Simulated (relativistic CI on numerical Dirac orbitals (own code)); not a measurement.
# Magnetism of Bk³⁺, 5f8, in a crystal field

Calculated by Dirac-Coulomb-Breit CI, KLI orbitals optimised for each configuration, model QED, valence Slater integrals scaled by 0.8, one configuration in a parametric crystal field (own radial code).

Field parameters in Wybourne normalisation; cubic f-shell fields have B⁴₄ = √(5/14) B⁴₀ and B⁶₄ = −√(7/2) B⁶₀. The field is a parameter set, without covalency.

S is read from ⟨S²⟩ = S(S + 1).

Powder χT (cm³ K mol⁻¹) by Van Vleck's formula, with temperature-independent terms:

```tsv
Field	2 K	5 K	10 K	20 K	50 K	100 K	200 K	300 K
D4h, B20 = 5830, B40 = 2350, B44 = 550, B60 = -940, B64 = 160 cm⁻¹	9.39	9.4	9.42	9.46	9.57	9.77	10.1	10.3
Oh, B40 = 3920, B60 = 1580 cm⁻¹	0.42	1.05	2.1	4.15	7.92	9.57	10.3	10.5
```

Q: For Oh, B40 = 3920, B60 = 1580 cm⁻¹: what effective moment follows at 300 K?

A: μ_eff = √(8χT) = 9.17 μB. The LS value g√(J(J + 1)) of the free ion's ⁷F6 level is 9.72 μB. The level holds only 72 % of that term, so intermediate coupling accounts for much of any difference.
